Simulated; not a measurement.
Ideal-gas functions of `C1[SiH2][Se]1` at 298.15 K and 1 bar, from a frequency run at PBE0-D4/def2-TZVP.

Molar mass 123.09 g/mol, point group Cs (symmetry number 1), electronic degeneracy 1, moments of inertia 38.558, 124.64, 153.73 u Å². Harmonic wavenumbers (cm⁻¹, unscaled): 422, 483, 506, 551, 679, 783, 801, 912, 950, 977, 1407, 2251, 2268, 3139, 3228.

Use S(trans) = R[1.5 ln M + 2.5 ln T − 1.1517]; rotational temperatures θ = 24.2544 K / I; S(rot) = R[ln(√π/σ · √(T³/θAθBθC)) + 1.5]; for each mode x = 1.438777 ν̃/T, S = R[x/(eˣ − 1) − ln(1 − e⁻ˣ)] and H = RT x/(eˣ − 1); 1 cm⁻¹ = 0.0119627 kJ/mol; R = 8.31446 J/(mol·K).

Problem. By hand: the entropy, in J/(mol·K).

Solution. Translation 168.9. Rotation: θ = 0.629, 0.1946, 0.1578 K, giving 104.7. Vibration, mode by mode: 3.70, 2.94, 2.69, 2.27, 1.39, 0.93, 0.86, 0.56, 0.48, 0.43, 0.07, 0.00, 0.00, 0.00, 0.00, in all 16.3. Electronic 0.0. Sum 289.9 J/(mol·K).

Problem. By hand: H − E and G − E in kJ/mol, counted from the electronic energy.

Solution. Zero-point energy ½ × 19357 × 0.0119627 = 115.8; thermal vibration 3.6; translation, rotation and pV give 4 RT = 9.9. H − E = 129.3 kJ/mol, and G − E = 129.3 − 298.15 × 289.9/1000 = 42.9 kJ/mol.

Vibration gives 6 % of the entropy.

Wall-clock times of runs on this molecule (7 atoms): PBE0-D4/def2-TZVP relaxation, 19 s; PBE0-D4/def2-TZVP vibrational analysis, 93 s. They ran on 2 threads of Arm Neoverse V1. The hosts were shared with other jobs. The program was a development build.
